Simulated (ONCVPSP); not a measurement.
Hardness and transferability of assorted potentials

Generated with ld1.x 7.5 (TM, RRKJ, ultrasoft, PAW), atompaw 4.2 or ONCVPSP 4.0.1. The cutoff is in Ry: for ld1.x and atompaw files where the sum of valence levels is converged to 10 mRy in a Bessel basis, for ONCV files where the hardest occupied wave has 1 mHa per electron of residual kinetic energy. The error is the largest all-electron minus pseudo excitation energy over each file’s own four to seven test configurations (ionisations up to +4, promotions, holes and added fractions of an electron), all of which were solved. The labels leave out finer settings (local radius, basis sizes, second energies), which also bear on the numbers. Spin-polarised tests are not counted. The rows are a selection from randomly drawn settings: files with unsolved tests, undetermined cutoffs or missed reference levels are left out.

A true bound ghost makes a file unfit for plane-wave use even where its test errors are small: the radial tests pick states by their node count and pass the ghost by.

```tsv
element	potential	cutoff (Ry)	largest error (meV)	bound ghosts
B	ONCV, PBE, scalar-relativistic, rc 1.15/0.90 (sp), local smoothed, core correction yes, reference 2s2, qcut 4.7/8.6, projectors 2/2	24	+44	none
K	ONCV, PBE, fully relativistic, rc 2.05/1.25/1.90 (spd), local smoothed, core correction no, reference 3s2 3p6 4s1, qcut 6.6/6/5.3, projectors 2/2/1	24	+13	none
K	ONCV, PBEsol, scalar-relativistic, rc 2.50/1.25/2.45 (spd), local smoothed, core correction yes, reference 3s2 3p6 4s1, qcut 4.3/6.9/3.6, projectors 2/2/2	35	-258	none
Nb	ONCV, PBE, scalar-relativistic, rc 3.35/2.10/2.10/3.20 (spdf), local d, core correction yes, reference 4p6 4d4 5s0.5 5p0.5, qcut 1.6/7.7/8.2/3.9, projectors 2/2/0/2	34	+7.2	s
Ir	ONCV, LDA (Perdew-Wang 92), scalar-relativistic, rc 1.55/1.40/2.30/2.25 (spdf), local smoothed, core correction no, reference 5s2 5p6 5d8 6s1, qcut 8.7/5.8/6.8/5.4, projectors 2/2/2/1	121	+8.5	none
Cf	ONCV, PBE, scalar-relativistic, rc 1.65/2.05/1.70/1.05 (spdf), local smoothed, core correction yes, reference 5f10 6s2 6p6 7s2, qcut 5.7/6.3/5.9/10.2, projectors 2/2/3/3	430	-14	s, p, d, f
Cf	ONCV, PBE, scalar-relativistic, rc 2.10/1.55/2.00/1.40 (spdf), local f, core correction yes, reference 5f10 6s2 6p6 7s1, qcut 4.6/5.3/4/10.8, projectors 2/2/2/0	102	-51	s
```

(1) Fill in the row for O: ONCV, PBE, scalar-relativistic, rc 0.75/1.50/1.60 (spd), local s, core correction yes, reference 2s2 2p4, qcut 11.1/8.4/5.4, projectors 0/1/2.

(2) Fill in the row for Ca: ONCV, PBEsol, scalar-relativistic, rc 1.50/2.30/2.35 (spd), local smoothed, core correction yes, reference 3s2 3p6 4s1 4p1, qcut 7.8/7.2/4, projectors 2/3/2.

Results:

(1) cutoff 89 Ry, largest error +1018 meV, bound ghosts: none.

(2) cutoff 41 Ry, largest error -29 meV, bound ghosts: none.

Cost: 9 timed runs behind this took 1.9 to 6.9 s of wall time each (median 4.6 s), on one thread (processor not recorded).
